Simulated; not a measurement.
V₂C₂⁻. The state is a doublet with charge -1. Geometry PBE0-D4/def2-SVP, that of the neutral singlet; atoms count from 1.

Cartesian coordinates in Å:
```
V 0.2701 -0.7268 -1.5077
V -0.2698 0.7267 1.5078
C 0.4631 0.5236 -0.1695
C -0.4634 -0.5235 0.1694
```

The charge -1 doublet is spin-contaminated (final ⟨S²⟩ up to 3.84, 0.75 for a pure state). The highest occupied level of the charge -1 doublet lies above zero (up to 0.11 eV). Its loss leaves the charge 0 singlet, which lies 3.67 eV higher (vertical, at PBE0-D4/def2-TZVPD), but this difference is unsure: the singlet is doubtful (at the level of its geometry, restricted singlet, unstable towards broken spin symmetry at other levels and untested here). The structure comes from a short search, and lower isomers may exist.

Estimate the Mulliken populations from the PBE0/def2-TZVPD orbitals of the program.


| atom | charge (e) | spin (α − β) | d electrons |
| --- | --- | --- | --- |
| V1 | 0.03 | -3.23 | 3.62 |
| V2 | -0.12 | 4.10 | 3.76 |
| C3 | -0.46 | 0.07 | – |
| C4 | -0.46 | 0.07 | – |
Mulliken values and Mayer orders depend strongly on the basis. With diffuse functions, as here, like atoms can get unlike values, and bond orders can come out too low or too high.

Where does the spin sit?

Summed by element: V 0.86, C 0.14, of 1 unpaired in all. Largest on single atoms: V2 4.10, V1 -3.23, C3 0.07.

And the Mayer bond orders between bonded heavy atoms (over 0.3)?

V1–V2 0.49 (3.39 Å); V1–C3 1.13 (1.84 Å); V1–C4 1.13 (1.84 Å); V2–C3 0.92 (1.84 Å); V2–C4 0.92 (1.84 Å); C3–C4 1.11 (1.44 Å).
